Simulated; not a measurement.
`[SiH3]CS` + `[OH][SnH3]` → `[SiH3][O][SnH3]` + CH₃SH at 700 K and 1 bar (ligand exchange at the Si–C bond).

Calculated with an electronic-structure code (gas phase, PBE0-D4/def2-TZVP geometries, no zero-point term in ΔE). CCSD(T)/CBS is the MP2 limit (def2-TZVPP, def2-QZVPP) plus CCSD(T) − MP2 in def2-TZVPP, frozen cores. This one scheme is used for every species. def2 core potentials past Kr. For Sn outer-core shells are correlated without core-valence functions, which leaves a few kJ/mol of doubt a bond. Each species was taken in one conformer, which may not be the lowest.

```
          species  CCSD(T)/CBS energy (Eh)  H − E (kJ/mol)  S (J/(mol·K))
       `[SiH3]CS`               -728.50660           225.1          403.3
     `[OH][SnH3]`               -291.59405           135.8          359.4
`[SiH3][O][SnH3]`               -581.91447           201.4          473.9
            CH₃SH               -438.22835           160.2          309.0
```

H − E and S are ideal-gas, rigid-rotor, harmonic terms from PBE0-D4/def2-TZVP, for one conformer and one mirror image of each species. 1 Eh = 2625.50 kJ/mol, R = 8.31446 J/(mol·K).

**Question.** By hand: ΔE, ΔH, ΔS and ΔG.

**Answer.** ΔE = (-581.91447) + (-438.22835) − (-728.50660) − (-291.59405) = -0.04217 Eh = -110.7 kJ/mol. Δ(H − E) = 201.4 + 160.2 − 225.1 − 135.8 = 0.7, so ΔH = -110.0 kJ/mol. ΔS = 473.9 + 309.0 − 403.3 − 359.4 = 20.2 J/(mol·K). ΔG = -110.0 − 700 × (20.2)/1000 = -124.1 kJ/mol.

**Question.** By hand: the equilibrium constant, and the temperature at which ΔG would vanish if ΔH and ΔS stayed fixed.

**Answer.** log₁₀ K = −ΔG/(RT ln 10) = 9.3. ΔH and −TΔS have one sign here, so there is no such temperature.

ΔH outweighs TΔS. A doubt of 5 kJ/mol in ΔE shifts log₁₀ K by 0.4 here. Other conformers and mirror images would add mixing entropy, several J/(mol·K) or more a flexible species. Modes under 60 cm⁻¹, often nearly free rotors, make the harmonic entropy too high. These are equilibria of isolated gas molecules and say nothing of rates. Largest T1 diagnostic: 0.014 (customary marks: 0.02 for closed shells, 0.045 for open ones).

Wall-clock times of runs on species here (6 to 9 atoms): PBE0-D4/def2-TZVPP single point (4 runs), 0.35 to 3.3 s each on 2 to 4 threads; PBE0-D4/def2-TZVP relaxation (4 runs), 2.7 to 27 s each on 2 to 4 threads; MP2/def2-QZVPP single point (2 runs), 16 to 20 s each on 2 threads; CCSD(T)/def2-TZVPP single point (4 runs), 1.4 to 68 s each on 2 to 4 threads; PBE0-D4/def2-TZVP vibrational analysis (4 runs), 7.5 s to 1.7 min each on 2 to 4 threads; CCSD(T)/def2-QZVPP single point (2 runs), 14 s to 1.9 min each on 4 threads. They ran on Arm Neoverse V1 or Intel Xeon 6975P-C (where recorded). Some hosts were shared, so the times are rough. The program was a development build.
